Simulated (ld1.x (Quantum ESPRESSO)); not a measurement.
**Si (Z = 14): excitation energies, all-electron against ultrasoft**

silicon, ultrasoft, made with ld1.x (Quantum ESPRESSO) 7.5 (LDA (PZ), non-relativistic). Core [Ne], reference 3s2 3p2. Waves: 3s (bound): rcut 1.35, rcutus 1.65 bohr; 3s channel at 0.95 Ry: rcut 1.35, rcutus 1.65 bohr; 3p (bound): rcut 2.05, rcutus 2.15 bohr; 3p channel at 2.9 Ry: rcut 2.05, rcutus 2.15 bohr; 3d channel at -0.15 Ry: rc 2.15 bohr. Local part: the d channel. Core correction: none. Augmentation charge: built from norm-conserving waves at rcut, not smoothed further.

Energies are relative to the spin-unpolarised reference configuration 3s2 3p2; without spin polarisation the order of configurations can differ from experiment. Not all tests gave a result: test run stopped at test 7 of 9 (negative rho).

Its overlap operator is not positive definite in a basis up to 400 Ry (lowest eigenvalue s -0.02), so the file is unfit for use: the generalised eigenproblem breaks down once the basis is large enough, and its test numbers describe a broken file.

| valence configuration | charge | ΔE all-electron (eV) | error AE − PS (meV) |
| --- | --- | --- | --- |
| 3s2 3p1 | +1 | 7.840 | -51 |
| 3s2 3p0 | +2 | 23.966 | +34 |
| 3s1 3p0 | +3 | 58.040 | +219 |
| 3s1 3p2 | +1 | 15.189 | -95 |
| 3s1 3p3 | 0 | 6.750 | -26 |
| 3s2 3p2.3 | -0.3 | -0.959 | +1.0 |

Levels in the configuration 3s2 3p2.3:

```tsv
level	all-electron (eV)	pseudo (eV)
3s	-8.735	-8.744
3p	-2.251	-2.258
```

A Bessel basis up to 400 Ry misses an occupied level by 0.24 Ry, so cutoffs and ghosts were not judged.

Cost: the run behind this needed 1.8 s on one thread (processor not recorded).
